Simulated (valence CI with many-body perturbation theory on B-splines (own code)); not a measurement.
**Sg IV: calculated level list**

Computed by configuration interaction combined with many-body perturbation theory (CI+MBPT): three valence electrons over a frozen Dirac-Fock core [Rn] 5f14, a basis of 9 s, 9 p, 10 d, 8 f, 5 g, 3 h, 1 i functions for each j, with the one-electron correlation potential Σ1, the two-electron term Σ2, the three-electron term Σ3, Breit, model QED; selected CI, second order for the rest, scaled by the run's own slope (own B-spline code, finite nucleus).

No measured spectrum was set against this ion. As an estimate, terms of the open shell hold to 2 to 4 % of their energy, and close levels can change places; different configurations can be misplaced against each other by 1,000 to 8,000 cm⁻¹. Core correlation moves these levels by up to 16000 cm⁻¹, and in measured spectra 5 to 20 % of such shifts remained as error; rates that hang on mixing are uncertain with them.

Levels 1 to 45 of 63, with energies above the lowest level, (6d3/2^3) J=3/2. "Leading %" is the weight of the configuration and term that name the level; weights of strongly mixed levels are sums over their largest components and can fall short. In the jj column 3d3/2^4 stands for four electrons in 3d with j = 3/2. Lifetimes count E1, E2, E3, M1 and M2 decay at the calculated energies, and are blank where another channel may lead or the interval is too uncertain; long ones can be off by a factor of two.

```csv
No.,Configuration,Term,J,E (eV),Leading %,Second component,Lifetime,Leading jj
1,6d3,4F,3/2,0.0000,47,26 % 6d3 2D,,6d3/2^3 (77 %)
2,6d2 7s,4F,3/2,0.6580,76,14 % 6d3 4F,229 s,6d3/2^2 7s (77 %)
3,6d2 7s,4F,5/2,0.9161,55,17 % 6d2 7s 2D,239 ms,6d3/2^2 7s (75 %)
4,6d3,4F,5/2,1.276,81,9 % 6d2 7s 4F,50.8 ms,6d3/2^2 6d5/2 (83 %)
5,6d3,2P,3/2,1.561,30,27 % 6d3 4F,45.5 ms,6d3/2^2 6d5/2 (75 %)
6,6d3,2P,1/2,1.638,50,21 % 6d2 7s 2P,190 ms,6d3/2^2 6d5/2 (66 %)
7,6d3,4F,7/2,1.820,56,31 % 6d3 2G,482 ms,6d3/2^2 6d5/2 (75 %)
8,6d3,2G,9/2,2.036,43,26 % 6d3 4F,12.9 s,6d3/2^2 6d5/2 (83 %)
9,6d2 7s,4F,7/2,2.176,89,5 % 6d2 7s 2F,34.3 ms,6d3/2 6d5/2 7s (89 %)
10,6d2 7s,4F,5/2,2.447,32,20 % 6d2 7s 2D,42.4 ms,6d3/2 6d5/2 7s (68 %)
11,6d 7s2,2D,3/2,2.467,45,15 % 6d3 4P,119 ms,6d3/2 7s^2 (45 %)
12,6d2 7s,4P,1/2,2.484,77,10 % 6d3 4P,210 ms,6d3/2^2 7s (57 %)
13,6d3,2G,7/2,2.964,48,34 % 6d3 4F,22.9 ms,6d3/2 6d5/2^2 (76 %)
14,6d2 7s,4F,9/2,3.034,76,17 % 6d2 7s 2G,138 ms,6d3/2 6d5/2 7s (58 %)
15,6d2 7s,2F,5/2,3.146,48,20 % 6d2 7s 4P,29.8 ms,6d3/2 6d5/2 7s (77 %)
16,6d3,4P,1/2,3.179,66,15 % 6d2 7s 2P,28.7 ms,6d3/2 6d5/2^2 (65 %)
17,6d2 7s,4P,3/2,3.217,91,4 % 6d 7s2 2D,75.1 ms,6d3/2 6d5/2 7s (89 %)
18,6d3,4F,9/2,3.373,50,50 % 6d3 2H,29.2 ms,6d3/2 6d5/2^2 (79 %)
19,6d3,4P,5/2,3.383,72,11 % 6d3 2D,40.6 ms,6d3/2 6d5/2^2 (42 %)
20,6d3,4P,3/2,3.622,46,17 % 6d 7s2 2D,36.9 ms,6d3/2 6d5/2^2 (48 %)
21,6d2 7s,2F,7/2,3.702,37,33 % 6d3 2F,55.4 ms,6d3/2 6d5/2 7s (47 %)
22,6d2 7s,4P,5/2,4.083,49,21 % 6d3 2D,34.5 ms,6d5/2^2 7s (40 %)
23,6d3,2H,11/2,4.166,99,,59.5 ms,6d3/2 6d5/2^2 (99 %)
24,6d2 7s,2G,9/2,4.436,45,18 % 6d2 7s 4F,21.2 ms,6d5/2^2 7s (47 %)
25,6d3,2D,3/2,4.609,55,23 % 6d2 7s 2P,7.98 ms,6d3/2 6d5/2^2 (34 %)
26,6d3,2D,5/2,4.663,46,30 % 6d 7s2 2D,24.1 ms,6d3/2 6d5/2^2 (41 %)
27,6d2 7s,2D,3/2,4.852,50,15 % 6d3 2P,12.8 ms,6d5/2^2 7s (42 %)
28,6d2 7s,2G,7/2,5.094,54,24 % 6d3 2F,25.4 ms,6d3/2 6d5/2^2 (41 %)
29,6d3,2F,5/2,5.225,46,24 % 6d3 2D,15.6 ms,6d3/2 6d5/2^2 (66 %)
30,6d3,2G,9/2,5.561,44,31 % 6d2 7s 2G,10.4 ms,6d5/2^3 (56 %)
31,6d2 7s,2P,1/2,5.898,44,31 % 6d3 2P,10.8 ms,6d3/2 6d5/2 7s (45 %)
32,6d2 7s,2D,5/2,6.021,37,24 % 6d 7s2 2D,11.6 ms,6d5/2^2 7s (45 %)
33,6d2 7s,2F,7/2,6.029,52,36 % 6d3 2F,11.7 ms,6d5/2^2 7s (56 %)
34,6d3,2D,3/2,7.000,65,17 % 6d2 7s 2P,10.9 ms,6d3/2 6d5/2^2 (72 %)
35,6d2 7p,4G°,5/2,7.284,48,35 % 6d2 7p 2F°,1.93 ns,6d3/2^2 7p1/2 (91 %)
36,6d2 7s,2S,1/2,7.536,72,17 % 6d2 7s 2P,5.16 ms,6d5/2^2 7s (86 %)
37,6d2 7s,2P,3/2,7.593,32,29 % 6d3 2D,6.17 ms,6d5/2^3 (45 %)
38,6d3,2D,5/2,7.737,64,15 % 6d 7s2 2D,4.00 ms,6d5/2^3 (64 %)
39,6d2 7p,4F°,3/2,7.980,28,24 % 6d2 7p 2D°,1.39 ns,6d3/2^2 7p1/2 (70 %)
40,6d2 7p,4D°,1/2,8.855,22,19 % 6d 7s 7p 4D°,1.60 ns,6d3/2^2 7p1/2 (54 %)
41,6d 7s 7p,4F°,3/2,9.010,47,12 % 6d 7s 7p 4D°,1.49 ns,6d3/2 7s 7p1/2 (73 %)
42,6d2 7p,4G°,5/2,9.303,26,20 % 6d 7s 7p 4F°,1.47 ns,6d3/2 6d5/2 7p1/2 (46 %)
43,6d2 7p,4G°,7/2,9.338,65,12 % 6d2 7p 2F°,1.25 ns,6d3/2 6d5/2 7p1/2 (95 %)
44,6d2 7p,4F°,5/2,9.477,29,18 % 6d2 7p 2D°,1.19 ns,6d3/2 6d5/2 7p1/2 (63 %)
45,6d2 7p,2P°,3/2,9.890,22,19 % 6d2 7p 2D°,955 ps,6d3/2 6d5/2 7p1/2 (62 %)
```

The ionisation energy to 6d2 3F_2 of the next ion comes out as 35.548 eV (NIST: 35.5 ± 0.5 eV (semi-empirical)). All 63 levels together are meant to be complete up to 12.472 eV.

The calculation behind this took 3 min of wall time on one thread of Intel Xeon at 2.3 GHz. The host was shared with other jobs, which can slow a run.
